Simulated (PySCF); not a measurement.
All values below come from PBE0-D4/def2-TZVP // PBE0-D4/def2-SVP (PySCF). Gas-phase values, no solvent. Excitations are Tamm–Dancoff values on a coarser integration grid. The basis has no diffuse functions, so Rydberg states are missing or too high.

Reference species (SMILES): `[SiH3]c1c(Cl)ccc2ccccc12` (neutral, multiplicity 1).

```
Quantity                                       Result
-------------------------------------------  --------
brightest of the four lowest singlets (TDA)   5.87 eV
HOMO                                         -6.57 eV
HOMO–LUMO gap                                 4.93 eV
```

Changed species: `[SiH3]c1ccc2ccc(Cl)cc2c1`.

Task: What does the change do to the brightest of the four lowest singlets (TDA), HOMO and HOMO–LUMO gap?

Result: the brightest of the four lowest singlets (TDA) is nearly the same; the HOMO falls by 0.04 eV, to -6.61 eV; the HOMO–LUMO gap rises by 0.04 eV, to 4.97 eV.
